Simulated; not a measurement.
The numbers below are computed, except where a source is named.
All-electron atom: the lawrencium ion Lr100+ in [He] 2s1.

Level of theory: scalar-relativistic Kohn-Sham, LDA (Slater exchange, VWN5 correlation), spin-polarised, spherical densities, finite nucleus; open shells are filled with parallel spins first (spin-orbit coupling, left out, can overturn this in heavy ions); Fermi nuclear charge, rms radius 5.95 fm (estimated from 0.836 A^(1/3) + 0.57 fm) (a radial shooting solver on a logarithmic mesh with Libxc functionals).

Energy parts (eV):
total: -387874.38
kinetic: 571794.16
electron-nucleus: -963727.42
Hartree: 6445.85
exchange-correlation: -2386.96

Orbitals (lengths in bohr, moments of r in powers of bohr; r(max) is where P^2 peaks):
| orbital | occ. | eigenvalue (eV) | r(max) | <r^2> |
|---|---|---|---|---|
| 1s up | 1 | -169321.1 | 0.006484 | 0.0001855 |
| 1s down | 1 | -169268.8 | 0.006486 | 0.0001854 |
| 2s up | 1 | -43630.98 | 0.03929 | 0.002562 |
| 2s down | 0 | -43457.37 | 0.03927 | 0.002565 |

The highest occupied level is 2s up at -43631 eV. For comparison, the ionisation energy in NIST's Atomic Spectra Database is 43759 eV (theoretical). In exact Kohn-Sham theory the highest level is minus the ionisation energy, but local and semilocal functionals leave it too shallow, through self-interaction and a potential that decays too fast; potentials with the right tail come closer. Spin moment in Bohr magnetons: 1. Summed over all electrons, <r^2> = 0.002933 bohr^2, which gives a Langevin (diamagnetic) susceptibility term of -0.00232 x 10^-6 cm^3/mol. The density falls to 0.001 e/bohr^3 at r = 0.19 bohr.

Run time: the calculation behind this took 0.06 s of wall time on one thread (processor not recorded).
